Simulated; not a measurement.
**Telling isomers of BeFH3OSi apart by their spectra**

These gas-phase data were calculated for one isomer of BeFH3OSi at PBE0-D3(BJ)/def2-SVP (harmonic, unscaled wavenumbers; equilibrium rotational constants with average atomic masses):

| Property | Result |
| --- | --- |
| rotational constants | 16.55, 2.269, 2.042 GHz |
| all wavenumbers above 1500 cm⁻¹ | 3919, 2177, 2168 |
| dipole moment | 1.95 D (PBE0/def2-TZVPD) |

Candidates:

(1) `[BeH][O][SiH2]F`, a singlet
(2) `O[SiH2][Be][F]`, a singlet

Task: Which candidate do the data belong to?

Result: Candidate (2). The band at 3919 cm⁻¹ lies where the O–H stretch is expected; (1) has no mode between 3300 and 4000 cm⁻¹.

The same quantities for all candidates:

```tsv
	rotational constants (GHz)	wavenumbers above 1500 cm⁻¹	dipole (D)	E above the lowest, PBE0-D3(BJ)/def2-SVP (kcal/mol)
(1)	17.07, 3.806, 3.235	2286, 2285, 2223	1.29	0.0
(2)	16.55, 2.269, 2.042	3919, 2177, 2168	1.95	27.9
```

Each candidate is one conformer. Programs: an electronic-structure code.

Time and hardware: 6 timed runs behind this (inputs of 7 atoms) took 2.8 to 36 s of wall time each (median 9 s), on 2 threads of Intel Xeon at 2.7 GHz. The hosts were shared, so the times are rough. The program was a development build.
